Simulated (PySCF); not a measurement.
Nuclear quadrupole coupling in `CB(C)N(C)C`

C4H12BN.
Atom-mapped SMILES: `[CH3:1][B:2]([CH3:3])[N:4]([CH3:5])[CH3:6]` (hydrogens: H7, H8, H9 on C1; H10, H11, H12 on C3; H13, H14, H15 on C5; H16, H17, H18 on C6)

Structure used (PBE0-D3(BJ)/def2-SVP), in Å, numbered top down from 1:
```xyz
18
C4H12BN angstrom
C     -1.690    1.476   -0.064
B     -0.993    0.045   -0.048
C     -1.867   -1.281   -0.137
N      0.413   -0.049    0.050
C      1.135   -1.297    0.060
C      1.290    1.091    0.155
H     -2.772    1.408   -0.244
H     -1.268    2.144   -0.834
H     -1.556    1.994    0.902
H     -2.946   -1.069   -0.134
H     -1.665   -1.973    0.698
H     -1.651   -1.843   -1.063
H      1.861   -1.346   -0.772
H      0.452   -2.148   -0.036
H      1.708   -1.423    0.997
H      1.890    1.049    1.083
H      2.003    1.129   -0.690
H      0.721    2.027    0.162
```

Field gradients from the PBE0/pcSseg-1 density (PySCF, non-relativistic), principal values in atomic units, ordered |Vxx| ≤ |Vyy| ≤ |Vzz|:

```
atom      Vxx      Vyy      Vzz
  B2  -0.1665  -0.2366   0.4031
  N4   0.1165   0.6562  -0.7728
```

Problem. Find the asymmetry η = (Vxx − Vyy)/Vzz and the couplings χ = eQV/h (234.96 MHz × Q in barn × V in au), with Q(11B) = 0.04059 b, Q(14N) = 0.02044 b.

Solution. 
```json
{"atom": "B2", "environment": "three-coordinate boron", "nucleus": "11B", "η": "0.17", "χzz (MHz)": "3.845", "χxx (MHz)": "-1.588", "χyy (MHz)": "-2.257"}
{"atom": "N4", "environment": "boron-bound nitrogen", "nucleus": "14N", "η": "0.70", "χzz (MHz)": "-3.711", "χxx (MHz)": "0.560", "χyy (MHz)": "3.152"}
```

Problem. What is Vzz at B2 in SI units (1 au = 9.71736 × 10²¹ V/m²)?

Solution. 0.4031 au = 3.917 × 10²¹ V/m².

Problem. And the gradient at the other heavy atoms, for which no coupling is worked out here?

Solution. 
```
atom                environment  Vzz (au)     η
  C1  sp3 carbon bound to boron    -0.140  0.34
  C3  sp3 carbon bound to boron    -0.140  0.34
  C5            N-methyl carbon     0.224  0.23
  C6            N-methyl carbon     0.224  0.23
```

Problem. What couplings would deuterons (Q(2H) = 0.00286 b) have in place of the hydrogens, at this geometry?

Solution. 
```tsv
atom	bonded to	bond length (Å)	Vzz (au)	η	χzz (kHz)
H7	C1	1.100	0.3006	0.01	202
H8	C1	1.103	0.2970	0.03	200
H9	C1	1.104	0.2955	0.03	199
H10	C3	1.099	0.3007	0.01	202
H11	C3	1.103	0.2967	0.03	199
H12	C3	1.104	0.2957	0.03	199
H13	C5	1.106	0.2791	0.06	188
H14	C5	1.096	0.2936	0.06	197
H15	C5	1.106	0.2789	0.06	187
H16	C6	1.106	0.2791	0.06	188
H17	C6	1.106	0.2789	0.06	187
H18	C6	1.095	0.2938	0.06	197
```

Isolated species at its PBE0-D3(BJ)/def2-SVP geometry, gas phase. The basis is small and wasn't made for field gradients, so the couplings can be 20 % off.

The PBE0/pcSseg-1 NMR shielding run behind this (18 atoms in its input) took 18 s (wall time) on one thread (processor not recorded).
